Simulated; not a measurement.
Reactions of `OBCCBr`.

Program: an electronic-structure code. Geometries: PBE0-D4/def2-TZVP. ΔE: electronic, gas phase. CBS: MP2 limit from def2 TZ/QZ plus the TZ coupled-cluster correction, frozen cores. This one scheme is used for every species. DFT in def2-TZVPP. For Br outer-core shells are correlated without core-valence functions, which leaves a few kJ/mol of doubt a bond. Scalar relativity is left out up to krypton. Each species was taken in one conformer, which may not be the lowest.

| reaction | r2SCAN-D4 (eV) | B2PLYP (eV) | CCSD/CBS(def2) (eV) |
| --- | --- | --- | --- |
| `OBCCBr` + `C[SiH3]` → `C[SiH2]CBr` + `CBO` | -0.42 | -0.39 | -0.39 |
| `OBCCBr` + HBr → `BrCCBr` + `BO` | 0.62 | 0.55 | 0.59 |
| `OBCCBr` + CH₃OH → `COBO` + `CCBr` | -1.47 | -1.50 | -1.42 |
| `OBCCBr` + `FB[SiH3]` → `OBB(F)[SiH3]` + `CCBr` | 0.35 | 0.35 | 0.38 |
| `OBCCBr` + `N[SiH3]` → `OBN[SiH3]` + `CCBr` | -1.23 | -1.24 | -1.20 |
| `OBCCBr` + `[CH3][AlH2]` → `[AlH2][CH2]CBr` + `CBO` | 0.00 | 0.00 | 0.04 |
| `OBCCBr` + H₂ → `CCBO` + HBr | -0.62 | -0.68 | -0.67 |
| `OBCCBr` + HBr → `OBCBr` + `CBr` | 0.16 | 0.12 | 0.19 |
| `OBCCBr` + `C=C(N)S` → `C=C(N)SBO` + `CCBr` | -0.98 | -0.94 | -0.89 |

Task: Give the CCSD(T)/CBS values in the same order. (Estimate.)

Result: the program gave: -0.39, 0.58, -1.41, 0.38, -1.19, 0.03, -0.61, 0.19, -0.93 eV.

Largest T1 diagnostic: 0.015, for `OBB(F)[SiH3]`.

Wall-clock times of runs on species here (2 to 12 atoms): PBE0-D4/def2-TZVPP single point (22 runs), 0.05 to 6 s each; PBE0-D4/def2-TZVP vibrational analysis (17 runs), 0.15 s to 4 min each. They ran on 2 to 4 threads of various AMD EPYC, Arm Neoverse and Intel Xeon processors (where recorded). Some hosts were shared, and the program was a development build.
